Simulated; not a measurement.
Harmonic frequencies (cm⁻¹) at PBE0-D4/def2-TZVP from the program: 446, 501, 579, 670, 768, 1010, 1148, 1164, 1492, 1925, 3065, 3157.

Task: Which molecule is it?
A. `O[BH][AlH2]`
B. `[AlH2][S][AlH2]`
C. `[CH2]1[O][SbH]1`
D. `ClC=C1C=C1`

Result: C.

Wall times of runs on species here: PBE0-D4/def2-TZVP vibrational analysis (4 runs), 17 s to 2 min each. They ran on 2 threads of various AMD EPYC and Arm Neoverse processors. Shared hosts; development build.
